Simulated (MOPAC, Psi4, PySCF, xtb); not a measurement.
Two rigid molecules brought together: C4H12O3Si ··· H3N (SMILES CO[Si](C)(OC)OC and N). Monomers: optimised at B3LYP-D3(BJ) (def2-SVP and def2-TZVP), held rigid. Orientation: lowest of the rigid-body minima from ten starts at GFN2-xTB. R is the distance of the centres of mass, along which the second monomer moves.

- GFN1-xTB (xtb)
- AM1, restricted, heats of formation (MOPAC)
- RKS-M06-2X/6-31G* = restricted M06-2X/6-31G*, spherical d, no counterpoise correction run with PySCF 2.14.0
- wB97X-D/def2-TZVP, counterpoise-corrected (Psi4)

Interaction energies in kJ/mol; the last columns give the difference from wB97X-D:

```csv
R / Å,GFN1-xTB,AM1,RKS-M06-2X/6-31G*,wB97X-D/def2-TZVP,GFN1-xTB − wB97X-D/def2-TZVP,AM1 − wB97X-D/def2-TZVP,RKS-M06-2X/6-31G* − wB97X-D/def2-TZVP
3.16,-2.06,1.50,-19.32,-3.07,1.01,4.57,-16.25
3.32,-9.10,-6.37,-23.53,-9.98,0.89,3.61,-13.55
3.53,-12.42,-8.11,-23.38,-13.15,0.73,5.04,-10.23
3.69,-12.61,-7.48,-21.29,-13.19,0.58,5.71,-8.11
3.95,-11.15,-6.09,-17.03,-11.48,0.33,5.38,-5.56
4.20,-9.23,-4.93,-13.36,-9.36,0.13,4.43,-4.00
4.53,-6.99,-3.90,-9.47,-6.95,-0.04,3.06,-2.52
5.05,-4.57,-3.04,-5.11,-4.41,-0.16,1.37,-0.70
5.74,-2.72,-2.22,-2.34,-2.51,-0.21,0.28,0.17
6.74,-1.40,-1.39,-1.19,-1.28,-0.13,-0.12,0.09
8.07,-0.69,-0.79,-0.66,-0.65,-0.04,-0.15,-0.02
```

GFN1-xTB is furthest from wB97X-D/def2-TZVP at 3.16 (1.01 kJ/mol, above); its mean absolute difference over the points is 0.39 kJ/mol.

AM1 is furthest from wB97X-D/def2-TZVP at 3.69 (5.71 kJ/mol, above); its mean absolute difference over the points is 3.07 kJ/mol.

RKS-M06-2X/6-31G* is furthest from wB97X-D/def2-TZVP at 3.16 (-16.25 kJ/mol, below); its mean absolute difference over the points is 5.56 kJ/mol.
